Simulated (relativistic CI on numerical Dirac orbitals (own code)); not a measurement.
**Ds⁴¹⁺: q coefficients and field-shift factors**

Calculated at this level of theory: Dirac-Coulomb-Breit CI, orbitals from a KLI potential per configuration, derivatives by finite differences, unscaled Slater integrals, QED left out (own radial code, finite nucleus).

CI space (outside the closed core [Kr] 4d10 4f14): 5s2.5p6.5d, 5s2.5p6.5f, 5s2.5p5.5d2, 5s2.5p5.5d.5f, 5s2.5p6.6s, 5s.5p6.5d2, 5s2.5p6.6p. Double excitations out of closed p, d and f shells are left out; levels of such configurations are missing from the list, as are those of other unlisted configurations, and high levels can miss mixing partners.

With x = (α/α₀)² − 1 an excitation energy changes as ω = ω₀ + qx; K = 2q/ω₀ is the relative enhancement. Terms are leading LS components, so labels can repeat. The field-shift factor is F = δν/δ⟨r²⟩ for the transition from the lowest level.

Lowest level 5s2.5p6.5d 2D_3/2.

```
               Level  ω₀ (cm⁻¹)  q (cm⁻¹)  F (GHz/fm²)
   5s2.5p6.5d 2D_5/2     301517    308400          100
 5s2.5p5.5d2 4D°_3/2    1269745     86540          221
 5s2.5p5.5d2 4D°_1/2    1280459     99890          225
 5s2.5p5.5d2 4F°_5/2    1297039     90800          224
 5s2.5p5.5d2 2G°_7/2    1306976     85400          222
 5s2.5p5.5d2 2P°_3/2    1362176     94080          228
 5s2.5p5.5d2 4D°_5/2    1550693    392400          319
 5s2.5p5.5d2 4G°_9/2    1574843    393000          321
 5s2.5p5.5d2 4F°_7/2    1579429    396600          323
 5s2.5p5.5d2 4D°_3/2    1592744    399100          320
 5s2.5p5.5d2 4P°_5/2    1595692    397300          323
5s2.5p5.5d2 2H°_11/2    1606189    394100          325
 5s2.5p5.5d2 2G°_7/2    1609277    393100          323
 5s2.5p5.5d2 2S°_1/2    1621958    395000          321
 5s2.5p5.5d2 2F°_7/2    1640629    396100          327
 5s2.5p5.5d2 4D°_5/2    1643671    393700          326
 5s2.5p5.5d2 4S°_3/2    1651630    396400          327
 5s2.5p5.5d2 2G°_9/2    1659541    394800          327
 5s2.5p5.5d2 2F°_5/2    1717112    380700          327
 5s2.5p5.5d2 2D°_3/2    1756083    420600          267
 5s2.5p5.5d2 2P°_1/2    1796830    395700          304
5s2.5p5.5d2 4G°_11/2    1875316    697900          422
 5s2.5p5.5d2 2D°_5/2    1892454    701400          421
```

At this charge energies of transitions that change n are usually good to better than 1 %, and those within a shell (Δn = 0) to a few per cent.

Task: Which transition from the lowest level has the largest |K|?

Result: 5s2.5p6.5d 2D_5/2 at 301517 cm⁻¹, K = 2.05.
